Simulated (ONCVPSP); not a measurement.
Building the ONCV potential for americium (LDA (Perdew-Wang 92), scalar-relativistic).

```json
{
  "Element": "Am",
  "Generator": "ONCVPSP 4.0.1",
  "Type": "optimised norm-conserving Vanderbilt (ONCV)",
  "Functional": "LDA (Perdew-Wang 92)",
  "Relativity": "scalar-relativistic",
  "Frozen core": "[Xe] 4f14 5d10",
  "Valence charge": "17",
  "Reference configuration": "5f7 6s2 6p6 7s2",
  "Partial waves": "6s+7s: rc 2.35 bohr, ncon 4, nbas 8, qcut 5.5 1/bohr, 2 projectors; 6p: rc 2.90 bohr, ncon 3, nbas 6, qcut 5.3 1/bohr, 1 projector; d scattering state at 0.38 Ha: rc 3.10 bohr, ncon 4, nbas 9, qcut 2.9 1/bohr, 2 projectors, debl 0.8 Ha; 5f: rc 1.15 bohr, ncon 3, nbas 8, qcut 8.5 1/bohr, local",
  "Local potential": "the f channel",
  "Core correction": "Teter function, parameters optimised by the program"
}
```

In the d channel the program set the typed energies aside and used 0.050, 0.850 Ha.

All-electron outer shells of the reference configuration (LDA (PZ), scalar-relativistic, ld1.x):

```tsv
shell	level (eV)	outermost node (bohr)	outermost maximum (bohr)
6s	-51.07	0.73	1.26
6p	-23.03	0.83	1.52
7s	-4.07	1.66	3.39
5f	-2.68	0.41	0.96
```

Q: Does the potential have ghost states?

A: Ghosts flagged at negative energy: s at -494.1 eV, p at -82.8 eV, d at -51.6 eV; GHOST(+) flagged for s at 117.2 eV. A true bound ghost makes a file unfit for plane-wave use.

Its largest configuration-test error is -13 meV (5f7 6s2 6p6 7s0). 2 of 4 tests not solved or not reliable.

Cost: the ONCVPSP run behind this took 10 s on one thread (processor not recorded).
